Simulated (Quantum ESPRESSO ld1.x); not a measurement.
These are the eigenvalues of the occupied orbitals of an atom or ion with whole-number occupations (Ry). Method: Dirac Kohn-Sham, PBE, spin-unpolarised, spherical densities, point nucleus; computed with ld1.x of Quantum ESPRESSO 7.5.

1s1/2: -7038.77
2s1/2: -1275.33
2p1/2: -1226.20
2p3/2: -1035.05
3s1/2: -311.602
3p1/2: -289.410
3p3/2: -246.317
3d3/2: -210.311
3d5/2: -201.253
4s1/2: -73.8826
4p1/2: -64.1552
4p3/2: -53.3938
4d3/2: -37.6632
4d5/2: -35.6573
4f5/2: -15.1611
4f7/2: -14.6838
5s1/2: -14.3136
5p1/2: -10.8428
5p3/2: -8.65152
5d3/2: -3.72539
5d5/2: -3.43719
6s1/2: -2.03792
6p1/2: -1.24351
6p3/2: -0.99664

Which element is it, and in what charge state? The configuration may be excited. Open shells, if any, are shared by 2j + 1.

Answer. Z = 85, astatine, charge +1: At+ in [Hg] 6p4. The list shows which subshells hold electrons but not how many an open one holds; the 1s level, -3519.4 hartree, gives Z - s = 83.9 by -(Z - s)^2/2, which with screening and relativity narrows Z to a few neighbours, and the depths of the outer levels then fix element, charge and occupations together.

The run behind this took 1.6 s of wall time on one thread (processor not recorded).
